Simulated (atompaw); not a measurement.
**barium (Ba): PAW (atompaw) pseudisation with PBEsol, scalar-relativistic reference atom.**

The input file (atompaw 4.2.0.5):

```
Ba 56
GGA-PBESOL scalarrelativistic loggrid 2001 logderivrange -5 5 251
6 6 5 0 0 0
6 0 1.5
6 1 0
5 2 0
0 0 0
c
c
c
c
v
v
c
c
c
v
v
c
c
v
2
3.00 2.40 2.95 2.85
n
n
y
2.2
n
custom polynom2 7 10 vanderbiltortho sinc
bessel
2.50
3.00
2.25
2.75
3.00
3.00
PWSCFOUT
UPFDX 0.0125d0 UPFXMIN -7.d0 UPFZMESH 56.d0
END
```

Command:

```bash
atompaw < Ba.input > Ba.log
```

Output (summary file):

```
Completed calculations for Ba (AE)

 Exchange-correlation type: GGA, Perdew-Burke-Ernzerhof modified (PBEsol)

 Radial integration grid is logarithmic
 r0 =   1.1975110E-04 h =   6.7060616E-03   n =      2001 rmax =   8.0000000E+01

 Scalar relativistic calculation

 AEatom converged in  33 iterations
   nz     =  56.00
   delta  =       5.461792455621E-15

 All Electron Orbital energies:
  n  l      occupancy      energy
  1  0      2.0000000E+00 -2.7374962E+03
  2  0      2.0000000E+00 -4.3288075E+02
  3  0      2.0000000E+00 -9.1517709E+01
  4  0      2.0000000E+00 -1.8104009E+01
  5  0      2.0000000E+00 -2.6763609E+00
  6  0      1.5000000E+00 -3.9430505E-01
  2  1      6.0000000E+00 -3.8824293E+02
  3  1      6.0000000E+00 -7.7209556E+01
  4  1      6.0000000E+00 -1.3487735E+01
  5  1      6.0000000E+00 -1.5754048E+00
  6  1      0.0000000E+00 -2.2348845E-01
  3  2      1.0000000E+01 -5.6417060E+01
  4  2      1.0000000E+01 -6.7868220E+00
  5  2      0.0000000E+00 -3.2698423E-01

 Total energy
   Total                    :   -16264.56607334302316

 ---
 Completed calculations for Ba (SC)

 Exchange-correlation type: GGA, Perdew-Burke-Ernzerhof modified (PBEsol)

 Radial integration grid is logarithmic
 r0 =   1.1975110E-04 h =   6.7060616E-03   n =      2001 rmax =   8.0000000E+01

 Scalar relativistic calculation

 SCatom converged in   4 iterations
   nz     =  56.00
   delta  =       3.859599124176E-15

 Valence Electron Orbital energies:
  n  l      occupancy      energy
   5  0      2.0000000E+00 -2.6763609E+00
   6  0      1.5000000E+00 -3.9430505E-01
   5  1      6.0000000E+00 -1.5754048E+00
   6  1      0.0000000E+00 -2.2348844E-01
   5  2      0.0000000E+00 -3.2698423E-01

 Total energy
   Total                    :   -16264.56607336693924
   Valence                  :     -429.41700747045610

 PAW parameters:
       lmax =            2
         rc =    3.0123612551233894
        irc =         1512
   rc_shape =    2.4143120007413521
    rc_vloc =    2.9523611752956276
    rc_core =    2.8550048942106190
   Vloc: truncated form - Vps(r)=A.sin(qr)/r for r<rc
   Projector type: improved polynomial pseudization + Vanderbilt ortho.
   Sinc^2 compensation charge shape zeroed at   2.4143E+00

 Number of basis functions     6
 No.   n  nodes  l      Energy         Cp coeff         Occ
  1    5    4    0   -0.2676361E+01 -0.3455373E+01  0.2000000E+01
  2    6    5    0   -0.3943051E+00  0.2481917E+02  0.1500000E+01
  3    5    3    1   -0.1575405E+01  0.3824201E+00  0.6000000E+01
  4    6    4    1   -0.2234884E+00  0.9755843E+02  0.0000000E+00
  5    5    2    2   -0.3269842E+00  0.8310248E+01  0.0000000E+00
  6  999    3    2    0.2200000E+01 -0.2984643E+01  0.0000000E+00

 Eigenvalues of overlap operator (in the basis of projectors):
    1        4.10175145E-01
    2        9.12245020E-01
    3        2.59803984E+00
    4        4.49245523E+02
    5        7.02005312E+02
    6        3.25945892E+04

 Orbital leakage outside PAW augmentation regions
   orb  is_core?  %out_of_sphere
   1 0    T           0.00
   2 0    T          -0.00
   3 0    T          -0.00
   4 0    T           0.00
   5 0    F           1.80
   6 0    F          86.86
   2 1    T           0.00
   3 1    T           0.00
   4 1    T           0.00
   5 1    F           6.68
   6 1    F          94.87
   3 2    T           0.00
   4 2    T           0.00
   5 2    F          50.35

 Summary of PAW energies
   Total valence energy     :   -429.41703286649164
   Smooth energy            :     30.79858551471835
   One center               :   -460.21561838120999
   Smooth kinetic           :     11.23945135236066
   Vloc energy              :     13.21170242164570
   Smooth exch-corr         :     -6.32532145413473
   One-center xc            :   -382.01816365172249
```

The run took about 5.4 s on one core of a shared server CPU.
